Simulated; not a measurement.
Geometry (Å), basis def2-TZVP:
```xyz
2

Sn     0.00000     0.00000    -0.26145
O      0.00000     0.00000     1.63409
```

Output of a run of the program:

```
WARN dft: RAYON_NUM_THREADS=1 ignored (pool sized by the plan → 1); use --threads N
Functional definition: PBE0
integrals: 0.02 GiB planned
612 factors; their error is unknown
mean field: 0.24 GiB planned
mean field evaluation 1: about -7873.7536 eV, gradient 2.9e1 eV
mean field evaluation 2: about -7859.8884 eV, gradient 6.9e1 eV
mean field evaluation 4: about -7877.2699 eV, gradient 1.2e0 eV
mean field evaluation 8: about -7877.2812 eV, gradient 1.3e-1 eV
mean field evaluation 16: about -7877.3704 eV, gradient 2.1e-4 eV
mean field evaluation 32: about -7877.3188 eV, gradient 1.3e0 eV
mean field -7877.37044356 eV, -289.4880243275 hartree, gradient 2.0e-5 eV, S^2 0.754639; 3 other end points of the search recorded, 0 dependent functions left out
reference -7877.37046771 eV, -289.4880252148 hartree; 16, 15 occupied and 65, 66 virtual orbitals, 612 factors
Total energy: -7877.37046771 eV, -289.4880252148 hartree
```

**Question.** Write an input that produces this run.

**Answer.** Several could match; the one computed here: 
Input:
```yaml
crystal:
  periodic: [false, false, false]
  atoms:
    - {symbol: Sn, position_ang: [-0.00000000, -0.00000000, -0.26145457]}
    - {symbol: O, position_ang: [0.00000000, 0.00000000, 1.63409107]}
basis:
  gaussian:
    orbitals: def2-TZVP
hamiltonian:
  xc: {name: PBE0}
total_charge: -1
magnetization: {spin_polarized: true, initial_magnetization: 1}
```
